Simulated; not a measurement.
Values are calculated unless marked as measured or tabulated.
Isoelectronic series with 71 electrons, each ion in its NIST ground configuration. Code: a radial shooting solver on a logarithmic mesh with Libxc functionals. Model: scalar-relativistic Kohn-Sham, PBE, spin-polarised, spherical densities, point nucleus; open shells are filled with parallel spins first (spin-orbit coupling, left out, can overturn this in heavy ions). Total energies (hartree) and mean radii <r> (bohr) (* marks an orbital that is empty in some or all of the ions):

ion,configuration,E (hartree),5d up,6s down*
Lu,[Xe] 4f14 5d1 6s2,-14563.3489,2.891,3.678
Fr16+,[Xe] 4f14 5d3,-24174.9556,0.8993,1.325
Am24+,[Xe] 4f14 5d3,-30174.4396,0.7219,1.046
Lr32+,[Xe] 4f14 5d3,-37101.7891,0.6068,0.8629

Estimate the row of Au8+ ([Xe] 4f14 5d3).

Answer. E (hartree) -18995.0817; 5d up 1.233; 6s down* 1.848.

Timing: 5 timed runs behind this needed 0.3 to 3 s of wall time each (median 0.3 s), on one thread of Arm Neoverse V2. The hosts were shared, so the times are rough.
